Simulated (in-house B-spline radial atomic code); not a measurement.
**Binding energies in Ho⁺**

NIST's tabulated ground configuration is [Xe] 4f11 6s1; each binding energy is the energy of the ion with one electron taken from that subshell, relaxed, less that of the parent. All numbers are computed (Dirac-Kohn-Sham PBE0, spherical fractional occupations; Fermi nucleus of rms radius 5.2022 fm) with a radial B-spline atomic code at the basis-set limit, not measured. Energies include first-order Breit, QED and recoil terms.

Caution: exact exchange at fractional occupations of open shells leaves self-interaction of up to several eV.

| subshell | X-ray name | binding energy (eV) | -ε (eV) | relaxation (eV) |
| --- | --- | --- | --- | --- |
| 1s | K | 55760.9 | 55562.7 | -420.8 |
| 2s | L1 | 9367.4 | 9327.2 | -69.3 |
| 2p1/2 | L2 | 8935.4 | 8872.9 | -90.4 |
| 2p3/2 | L3 | 8085.3 | 8015.4 | -88.3 |
| 3s | M1 | 2113.7 | 2102.4 | -17.0 |
| 3p1/2 | M2 | 1916.9 | 1903.6 | -18.5 |
| 3p3/2 | M3 | 1740.2 | 1723.6 | -19.8 |
| 3d3/2 | M4 | 1406.2 | 1383.8 | -24.3 |
| 3d5/2 | M5 | 1368.2 | 1344.6 | -24.8 |
| 4s | N1 | 433.6 | 427.6 | -7.2 |
| 4p1/2 | N2 | 354.4 | 348.3 | -7.2 |
| 4p3/2 | N3 | 315.5 | 307.8 | -8.3 |
| 4d3/2 | N4 | 184.8 | 176.9 | -8.1 |
| 4d5/2 | N5 | 177.9 | 169.5 | -8.5 |
| 5s | O1 | 65.68 | 60.17 | -5.69 |
| 5p1/2 | O2 | 43.3 | 38.09 | -5.32 |
| 5p3/2 | O3 | 38.48 | 32.96 | -5.57 |
| 4f | N6,7 | 19.24 | 11.20 | -7.93 |
| 6s | P1 | 11.24 | 8.81 | -2.44 |

Relaxation = -ε minus the binding energy without Breit, QED and recoil terms. With a density functional, K lines can miss by some tenths of a per cent, more in light atoms. For a density functional the relaxation so defined is negative, because -ε of a Kohn-Sham level is smaller than the binding energy.

Emission lines follow as differences of binding energies, with λ = 12398.42 eV·Å / E:

```tsv
line	holes	energy (eV)	wavelength (Å)
K-L3	1s → 2p3/2	47675.6	0.26006
K-L2	1s → 2p1/2	46825.5	0.26478
K-M3	1s → 3p3/2	54020.7	0.22951
L3-M5	2p3/2 → 3d5/2	6717.1	1.8458
L2-M4	2p1/2 → 3d3/2	7529.2	1.6467
L1-M3	2s → 3p3/2	7627.2	1.6256
L3-M1	2p3/2 → 3s	5971.6	2.0762
L2-N4	2p1/2 → 4d3/2	8750.6	1.4169
```

Task: What screening constant σ does Moseley's law, E = (3/4)·13.6057 eV·(Z - σ)², need for K-L3?

Result: σ = -1.35.

Moseley's non-relativistic formula needs a falling, then negative, screening constant for heavy elements, because relativity binds the 1s electron more strongly than the formula allows.

Task: What does it cost to remove both a 5p3/2 and a 6s electron?

Result: 57.786 eV, which is 8.064 eV more than the two single binding energies together.

Task: What does it cost to remove both a 3s and a 4p1/2 electron?

Result: 2493.2 eV, which is 25.07 eV more than the two single binding energies together.

Task: What does it cost to remove both a 3s and a 4f electron?

Result: 2153.7 eV, which is 20.73 eV more than the two single binding energies together.

Run times: 33 timed runs behind this needed 1.5 to 2.3 s of wall time each (median 1.7 s), on one thread (processor not recorded).
